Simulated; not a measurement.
Input (CAM-B3LYP/def2-TZVPD):

Input:
```yaml
crystal:
  periodic: [false, false, false]
  atoms:
    - {symbol: C, position_ang: [-1.59583230, 0.13556636, -0.07499087]}
    - {symbol: C, position_ang: [-0.31945262, -0.47689888, -0.52507877]}
    - {symbol: N, position_ang: [0.81530058, 0.04962629, 0.15367919]}
    - {symbol: C, position_ang: [1.73562988, 0.48689262, 0.71801204]}
    - {symbol: H, position_ang: [-1.61765317, 0.81705980, 0.76026483]}
    - {symbol: H, position_ang: [-2.51384881, -0.14461706, -0.56974995]}
    - {symbol: H, position_ang: [-0.32715911, -1.56461878, -0.37225552]}
    - {symbol: H, position_ang: [-0.17051277, -0.32856872, -1.60166805]}
basis:
  gaussian:
    orbitals: def2-TZVPD
hamiltonian:
  xc: {name: CAM-B3LYP}
magnetization: {spin_polarized: true, initial_magnetization: 1}
output: {forces: true}
```

End of the output:

```
integrals: 0.08 GiB planned
905 factors; their error is unknown
integrals: 0.12 GiB planned
383 factors; integrals over basis functions are off by at most 2.6e-5 eV
mean field: 1.19 GiB planned
mean field evaluation 1: about -4658.2593 eV, gradient 3.1e1 eV
mean field evaluation 2: about -4658.5743 eV, gradient 3.0e1 eV
mean field evaluation 4: about -4662.2406 eV, gradient 1.3e0 eV
mean field evaluation 8: about -4662.2498 eV, gradient 3.8e-2 eV
mean field evaluation 16: about -4662.2364 eV, gradient 8.6e-5 eV
mean field -4662.23635473 eV, -171.3340258592 hartree, gradient 1.5e-5 eV, S^2 0.754309; 0 other end points of the search recorded, 0 dependent functions left out
the calculation of the forces begins
reference -4662.23647895 eV, -171.3340304239 hartree; 15, 14 occupied and 169, 170 virtual orbitals, 905 factors
Total energy: -4662.23647895 eV, -171.3340304239 hartree
Atom 0 at    -1.595832     0.135566    -0.074991 Å, force     0.086474    -0.043891    -0.030408 eV/Å
Atom 1 at    -0.319453    -0.476899    -0.525079 Å, force    -0.031608    -0.011308    -0.012937 eV/Å
Atom 2 at     0.815301     0.049626     0.153679 Å, force     0.435508     0.225933     0.288228 eV/Å
Atom 3 at     1.735630     0.486893     0.718012 Å, force    -0.498254    -0.242621    -0.312612 eV/Å
Atom 4 at    -1.617653     0.817060     0.760265 Å, force     0.005350    -0.005715    -0.007268 eV/Å
Atom 5 at    -2.513849    -0.144617    -0.569750 Å, force     0.017572     0.001274     0.005139 eV/Å
Atom 6 at    -0.327159    -1.564619    -0.372256 Å, force    -0.004916     0.071008     0.003876 eV/Å
Atom 7 at    -0.170513    -0.328569    -1.601668 Å, force    -0.010127     0.005321     0.065981 eV/Å
Dipole moment:    -0.636012    -0.306099    -0.382638 e Å
```
